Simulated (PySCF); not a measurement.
Match the calculated data to a structure.

All candidates are C5H9NSi.

* 13C NMR: chemical shifts (computed TMS as zero) by class: 160.5 (1 C), 151.2 (1 C), 109.2 (1 C), 78.3 (1 C), 58.2 (1 C) ppm [GIAO PBE0/pcSseg-1]
* Dipole: 1.24 D [B3LYP/def2-SVPD]
* 1H NMR: chemical shifts (computed TMS as zero) by class: 5.61 (1 H), 5.11 (1 H), 4.64 (3 H), 4.36 (1 H), 4.21 (2 H), 3.99 (1 H) ppm [GIAO PBE0/pcSseg-1]
* Rotational structure: rotational constants A, B, C: 4.464, 1.533, 1.165 GHz [GFN2-xTB]
* UV, first state: lowest singlet excitation: 4.23 eV (293 nm, f = 0.072) [TDDFT B3LYP/def2-SVPD]
* Polarisability: 96.7 au [B3LYP/def2-SVPD]

The electronic properties come from PySCF, for the isolated species, density fitting. Levels stand in brackets. Geometry: GFN2-xTB; no solvent, vibrations or thermal averaging. GFN2-xTB frequencies show an imaginary mode (24i cm⁻¹), so this geometry is no minimum at that level. NMR values are class means; diastereotopic atoms form classes of their own.

Question: Which candidate is it?
A. `C#C[Si@@H]1CCCN1`
B. `C=C1CN([SiH3])C1=C`
C. `C=C/N=C/C(=C)[SiH3]`
D. `N#CC/C=C/C[SiH3]`

Answer: B. It is `C=C1CN([SiH3])C1=C`. Numbering: `[CH2:1]=[C:2]1[CH2:3][N:4]([SiH3:5])[C:6]1=[CH2:7]`. Its formula, C5H9NSi, gives 3 degrees of unsaturation: 1 ring and 2 π bonds in the structure found. 5 carbons fall into 5 classes; from least to most shielded: vinylic carbon bearing nitrogen [C6] (160.5 ppm), fully substituted alkene carbon [C2] (151.2 ppm), terminal =CH2 carbon [C1] (109.2 ppm), terminal =CH2 carbon [C7] (78.3 ppm), ring sp3 carbon bound to nitrogen [C3] (58.2 ppm). Hydrogen classes from least to most shielded: 1 H on a terminal =CH2 carbon, C1 (5.61 ppm), 1 H on a terminal =CH2 carbon, C1 (5.11 ppm), 3 H on an SiH3 silicon, Si5 (4.64 ppm), 1 H on a terminal =CH2 carbon, C7 (4.36 ppm), 2 H on an sp3 carbon bound to nitrogen, C3 (4.21 ppm), 1 H on a terminal =CH2 carbon, C7 (3.99 ppm). S1 is mainly HOMO→LUMO (weight 0.96); the largest Löwdin shares of the orbital it empties are 0.32 on a terminal =CH2 carbon, 0.25 on the silicon-bound nitrogen, 0.16 on the vinylic carbon bearing nitrogen and 0.05 on a terminal =CH2 carbon, of the orbital it fills 0.25 on a terminal =CH2 carbon, 0.19 on the fully substituted alkene carbon, 0.14 on a terminal =CH2 carbon and 0.11 on the vinylic carbon bearing nitrogen. By its constants the optimised geometry is an asymmetric top.

The others, at the same levels:
- `N#CC/C=C/C[SiH3]` fails: its computed 13C shifts are 142.4 (1 C), 126.1 (1 C), 121.7 (1 C), 22.8 (1 C), 19.1 (1 C) ppm, 1H shifts are 5.98 (1 H), 5.64 (1 H), 3.84 (3 H), 2.87 (2 H), 1.84 (2 H) ppm and lowest singlet excitation is 6.33 eV (196 nm, f = 0.256) (against 4.23 eV).
- `C=C/N=C/C(=C)[SiH3]` fails: its computed 13C shifts are 169.7 (1 C), 155.6 (1 C), 152.5 (1 C), 146.3 (1 C), 127.7 (1 C) ppm, 1H shifts are 8.06 (1 H), 7.28 (1 H), 6.70 (1 H), 6.62 (1 H), 6.14 (1 H), 5.59 (1 H), 4.23 (3 H) ppm and rotational constant A is 4.061 GHz (against 4.464 GHz).
- `C#C[Si@@H]1CCCN1` fails: its computed 13C shifts are 100.4 (1 C), 91.6 (1 C), 50.3 (1 C), 28.8 (1 C), 14.4 (1 C) ppm, 1H shifts are 5.05 (1 H), 3.41 (1 H), 3.08 (1 H), 1.98 (1 H), 1.89 (1 H), 1.87 (1 H), 1.13 (1 H), 0.86 (1 H), 0.49 (1 H) ppm and rotational constant A is 4.235 GHz (against 4.464 GHz).

Each candidate is one conformer, not necessarily the lowest. The conformers computed, where there is a choice (atom-mapped SMILES and torsion angles):
- `[N:1]#[C:2][CH2:3]/[CH:4]=[CH:5]/[CH2:6][SiH3:7]`: C2–C3–C4–C5 113°, C4–C5–C6–Si7 -108°
- `[CH2:1]=[CH:2]/[N:3]=[CH:4]/[C:5](=[CH2:6])[SiH3:7]`: C1–C2–N3–C4 180°, N3–C4–C5–C6 180°

The conformers of `C#C[Si@@H]1CCCN1` aren't listed.

Cost: 7 timed runs behind this (inputs of 16 atoms) took 17 to 91 s of wall time each (median 70 s), on one thread of various AMD EPYC, Arm Neoverse and Intel Xeon processors. For example: TDDFT B3LYP/def2-SVPD (2 runs), 19 to 75 s each; PBE0/pcSseg-1 NMR shielding (4 runs), 17 to 76 s each. Each time covers all that its run computed. The hosts were shared with other jobs.
